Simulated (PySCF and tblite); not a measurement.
Values are calculated unless marked as measured or tabulated.
C8H4F2O2, numbered as in [cH:1]1[cH:2][o:3][c:4](-[c:7]2[o:8][cH:9][c:10]([F:11])[cH:12]2)[c:5]1[F:6].

Search: ETKDG and KDG, MMFF94s, GFN2-xTB, 200 starts; geometries at GFN2-xTB. Free energies are PBE0-D3(BJ)/pcSseg-1 single points with GFN2-xTB rigid-rotor and vibrational terms (modes under about 100 cm⁻¹ blended into free rotors). Symmetry numbers and mirror images are counted. Conformers within 2.5 kcal/mol (GFN2-xTB free energy) were kept, 7 at most. Run with PySCF (density fitting) and tblite.

Rotational constants are equilibrium values for the commonest isotopes; dipoles come from the energy level named.

Torsions listed: O3–C4–C7–O8.

```
conformer  shape  symmetry  weight %
        1   180°        Cs      57.5
        2     0°        Cs      42.5
```

Sets of constants, in random order:

| set | A (MHz) | B (MHz) | C (MHz) | abs μa (D) | abs μb (D) | abs μc (D) |
| --- | --- | --- | --- | --- | --- | --- |
| P | 2387 | 559 | 453 | 1.91 | 1.02 | 0.00 |
| Q | 2286 | 572 | 458 | 2.08 | 0.80 | 0.00 |

(1) Match each set to its conformer.

## Answers

(1) P is conformer 1, Q is conformer 2.


Conformer gaps in pcSseg-1 on xTB geometries can be 2 kcal/mol off for S=O, P=O and other polar bonds.

The run behind this (16 atoms in its input) took 79 s on one thread of Arm Neoverse V1. The host was shared, so the time is rough.
